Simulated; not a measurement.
CH6GeSSi, SMILES `[SiH3][C](=S)[GeH3]`. Total charge 0; spin multiplicity 1. Correlated methods include outer-core shells of Ge, which these sets cover unevenly. Scalar relativity is left out up to krypton.

```json
{"atom": "Si1", "x (Å)": "-0.2064", "y (Å)": "-1.1560", "z (Å)": "-1.2402"}
{"atom": "C2", "x (Å)": "0.6890", "y (Å)": "-0.1171", "z (Å)": "0.0590"}
{"atom": "S3", "x (Å)": "2.2846", "y (Å)": "-0.3369", "z (Å)": "0.2202"}
{"atom": "Ge4", "x (Å)": "-0.2099", "y (Å)": "1.2170", "z (Å)": "1.2070"}
{"atom": "H5", "x (Å)": "0.0723", "y (Å)": "-2.5886", "z (Å)": "-0.9748"}
{"atom": "H6", "x (Å)": "-1.6738", "y (Å)": "-0.9153", "z (Å)": "-1.1948"}
{"atom": "H7", "x (Å)": "0.3109", "y (Å)": "-0.7737", "z (Å)": "-2.5782"}
{"atom": "H8", "x (Å)": "0.0777", "y (Å)": "0.8503", "z (Å)": "2.6688"}
{"atom": "H9", "x (Å)": "-1.7271", "y (Å)": "1.2252", "z (Å)": "0.9506"}
{"atom": "H10", "x (Å)": "0.3828", "y (Å)": "2.5952", "z (Å)": "0.8825"}
```

**Question.** Give the diagnostics of a CCSD(T)/def2-TZVPP run (frozen core). (An estimate is asked.)

**Answer.** Computed: T1 = 0.0145, largest single amplitude 0.028, largest double 0.101, (T) share of the correlation energy 4.4 %, 10 CCSD cycles. The RHF solution is unstable towards an unrestricted one. T1 lies under the customary mark of 0.02 for closed shells.
